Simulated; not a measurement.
La III, 55 electrons, occupied as [Xe] 5d1.

Calculated with a radial shooting solver on a logarithmic mesh with Libxc functionals: scalar-relativistic Kohn-Sham, PBE, spin-polarised, spherical densities, finite nucleus; open shells are filled with parallel spins first (spin-orbit coupling, left out, can overturn this in heavy ions); Fermi nuclear charge, rms radius 4.855 fm.

Energy parts (hartree):
total: -8492.2987
kinetic: 8982.1413
electron-nucleus: -20525.4319
Hartree: 3253.7915
exchange-correlation: -202.7996

Orbitals (lengths in bohr, moments of r in powers of bohr; <r^-3> diverges for s and p1/2):
orbital  occ.  eigenvalue (hartree)   <1/r>  <r^-3>
1s down     1             -1424.445   62.01       -
1s up       1             -1424.445   62.01       -
2s up       1             -227.1569   14.28       -
2s down     1             -227.1556   14.28       -
2p up       3             -203.6500   13.55    7486
2p down     3             -203.6491   13.55    7487
3s up       1             -48.95482   5.171       -
3s down     1             -48.95429   5.171       -
3p up       3             -41.44738   4.901    1485
3p down     3             -41.44678   4.901    1485
3d up       5             -30.65891   4.647   203.9
3d down     5             -30.65793   4.647   203.9
4s up       1             -10.25965   2.150       -
4s down     1             -10.25784   2.150       -
4p up       3              -7.81789   1.984   316.9
4p down     3              -7.81629   1.984   316.8
4d up       5              -4.28391   1.724   35.55
4d down     5              -4.28234   1.724   35.55
5s up       1              -1.89945  0.8486       -
5s down     1              -1.88538  0.8529       -
5p up       3              -1.29203  0.7273   46.48
5p down     3              -1.27258  0.7320   47.30
5d up       1              -0.55167  0.4969   2.934
5d down     0              -0.52533  0.4993   2.982

The highest occupied level is 5d up at -15.012 eV. For comparison, the ionisation energy in NIST's Atomic Spectra Database is 19.177 eV (measured). In exact Kohn-Sham theory the highest level is minus the ionisation energy, but local and semilocal functionals leave it too shallow, through self-interaction and a potential that decays too fast; potentials with the right tail come closer. The spin density at the nucleus is -1.917 e/bohr^3 (1s 0.000, 2s -0.113, 3s -0.014, 4s 0.182, 5s -1.973).

Time and hardware: the calculation behind this took 0.22 s of wall time on one thread (processor not recorded).
